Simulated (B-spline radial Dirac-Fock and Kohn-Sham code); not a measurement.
# Satellites and hypersatellites of the K lines of Hs

System: the free hassium atom in the configuration [Rn] 5f14 6d6 7s1 7p1 (not the ground configuration).

Model: multi-electron Dirac-Fock with separately optimised hole states, Breit and Lamb-shift corrections added in first order. Program: a radial B-spline solver. Each two-hole energy is an average over J within one jj subconfiguration, not an observable level; in light atoms, where LS coupling holds, the j-resolved values are not observed lines, and for a K spectator the Kα1 hypersatellite is nearly forbidden. Correlation energy is missing from these numbers.

Lines without a spectator: Kα2 (K-L2) 139323.7 eV, Kα1 (K-L3) 148041.2 eV, Kβ3 (K-M2) 164226.4 eV, Kβ1 (K-M3) 166330.9 eV. Shifts in eV with one spectator hole (a dash: not computed, or left out as unreliable):

```tsv
spectator hole	Kα2	Kα1	Kβ3	Kβ1
K (1s)	+1921.5	+2287.6	+2564.5	+2653.9
L2 (2p1/2)	+304.5	+484.6	–	+754.6
L3 (2p3/2)	+118.4	+169.5	+365.3	–
M2 (3p1/2)	–	+88.5	+132.7	+162.0
M3 (3p3/2)	+22.19	–	+72.7	+81.0
M4 (3d3/2)	+4.68	+5.05	–	–
M5 (3d5/2)	-1.67	+5.85	–	–
```
